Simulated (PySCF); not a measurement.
# CH12Ge4

CH12Ge4 is a small molecule, neutral, singlet. The structure, one conformer, was relaxed in the gas phase by PBE0-D3(BJ)/def2-SVP. No frequency run checks that it is a minimum.

SMILES: [CH3][Ge]([GeH3])([GeH3])[GeH3]

```
atom   x (Å)   y (Å)   z (Å)
 Ge1   0.150  -0.042  -0.022
 Ge2   0.105   0.186   2.394
 Ge3  -1.462  -1.727  -0.698
 Ge4  -0.449   2.078  -1.043
  C5   1.956  -0.567  -0.605
  H6   1.150   1.222   2.857
  H7   0.429  -1.163   3.070
  H8  -1.285   0.648   2.872
  H9  -1.361  -1.996  -2.213
 H10  -1.203  -3.054   0.045
 H11  -2.895  -1.262  -0.379
 H12  -1.931   2.405  -0.777
 H13  -0.227   2.024  -2.568
 H14   0.412   3.223  -0.472
 H15   2.244  -1.525  -0.148
 H16   2.686   0.199  -0.305
 H17   1.984  -0.673  -1.699
```

Shieldings: GIAO PBE0/pcSseg-1. Shifts are against computed references at the same level: C TMS (σ 184.4 ppm), H TMS (σ 31.27 ppm). Core levels by delta-SCF with SCAN, pcX-2 on the ionised atom and pcseg-1 elsewhere, spin-free X2C; from the vacuum level, for chosen atoms.

Q: Give the shieldings and core levels atom by atom.

A: 
```csv
atoms,bonded to,σ (ppm),δ (ppm),core level (eV)
Ge1,1 C + 3 Ge,1562.7,-,-
Ge2 Ge4,1 Ge + 3 H,1637.1,-,-
Ge3,1 Ge + 3 H,1636.9,-,-
C5,1 Ge + 3 H,186.8,-2.4,1s 290.11
H6 H7 H8,1 Ge,27.58,3.69,-
H9 H10 H11,1 Ge,27.58,3.69,-
H12 H13 H14,1 Ge,27.58,3.68,-
H15 H16 H17,1 C,30.71,0.56,-
```

Values are those of this one static structure, with the three H of a rotating XH3 group averaged; atoms that internal rotation interchanges would show their mean in an NMR spectrum.

Q: By CAM-B3LYP/def2-SVPD (TDDFT singlets, Tamm-Dancoff triplets, ionisation by delta-SCF), where does absorption start, and what does vertical ionisation take?

A: The lowest singlet lies at 6.53 eV (f 0.104), the strongest of the first 6 at 6.81 eV (f 0.242), the lowest triplet at 5.79 eV; vertical ionisation takes 9.30 eV.

Shieldings and excitations lack spin-orbit coupling, which matters at and next to atoms heavier than Zn.

The 3 runs behind this took 6.6 min in all, one thread each of Arm Neoverse V2 on a shared host, launched as `OMP_NUM_THREADS=1 python cluster_run.py task.json out`.
